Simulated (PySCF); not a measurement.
Cl₂Sr, singlet, at a GFN2-xTB geometry of the parent state (such geometries of metal compounds can be far from the true shape) (all electrons, no relativity).

PySCF was given this input:
```python
from pyscf import gto, scf, dft

mol = gto.M(
    atom='''
Sr    0.21235741   -0.45476054    0.09368183
Cl    1.49087452    0.96121824   -1.82342040
Cl   -1.96555579    0.05530533    1.61401395
''',
    basis='3-21g',
    verbose=4,
)

mf = dft.RKS(mol)
mf.xc = 'blyp'
mf.kernel()
```

What does this run give for the number of basis functions, nuclear repulsion energy?


- number of basis functions: 52
- nuclear repulsion energy: 283.6345 Eh
